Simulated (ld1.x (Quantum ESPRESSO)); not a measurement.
Pseudopotential generation for Np (Z = 93): TM, PBE, scalar-relativistic.

Np (Z = 93), norm-conserving Troullier–Martins (Kleinman–Bylander form), made with ld1.x (Quantum ESPRESSO) 7.5 (PBE, scalar-relativistic). Core [Xe] 4f14 5d10, reference 5f4 6s2 6p6 6d0 7s0 7p0 (charge +3). Waves: 6p (bound): rc 2.05 bohr; 6d (bound, empty): rc 3.45 bohr; 5f (bound): rc 1.35 bohr; 6s (bound): rc 1.40 bohr. Local part: the s channel. Core correction: a·sin(br)/r model core, default radius (core density twice the valence density).

All-electron outer shells of the reference configuration (PBE, scalar-relativistic, ld1.x):

| shell | level (eV) | outermost node (bohr) | outermost maximum (bohr) |
| --- | --- | --- | --- |
| 5p | -240.34 | 0.40 | 0.69 |
| 5d | -127.65 | 0.42 | 0.78 |
| 6s | -72.96 | 0.76 | 1.32 |
| 6p | -46.65 | 0.87 | 1.58 |
| 5f | -27.07 | 0.43 | 1.02 |
| 6d | -22.53 | 1.04 | 2.15 |
| 7s | -22.22 | 1.68 | 3.02 |
| 7p | -16.13 | 2.05 | 3.73 |

Q: Estimate the cutoffs (Ry, on a coarse ladder) from which the occupation-weighted sum of valence levels, in a spherical-Bessel basis at the reference potential, stays within 10 and 1 mRy of its value at 400 Ry.

A: 120 Ry and 140 Ry.

Q: Does the potential have ghost states?

A: No extra level below or beside the all-electron valence levels (p, d, f, s tested).

Q: Which valence shell sets the plane-wave cutoff?

A: 5f: its level needs 140 Ry to come within 1 mRy, against 90 Ry for 6s.

Q: Tests: 5f4 6s2 6p6 6d1 7s2 7p0; 5f4 6s2 6p6 6d1 7s1 7p0; 5f4 6s2 6p6 6d1 7s0 7p0; 5f3 6s2 6p6 6d2 7s1 7p0; 5f3 6s2 6p6 6d1 7s2 7p0; 5f3 6s2 6p6 6d2 7s2 7p0; 5f4 6s2 6p5 6d1 7s2 7p0. Which has the largest error in its energy relative to the reference configuration, and how large is it?

A: 5f3 6s2 6p6 6d1 7s2 7p0, with +228 meV (all-electron minus pseudo) on -27.82 eV.

Run time: the calculation behind this took 4.8 s (wall time) on one thread (processor not recorded).
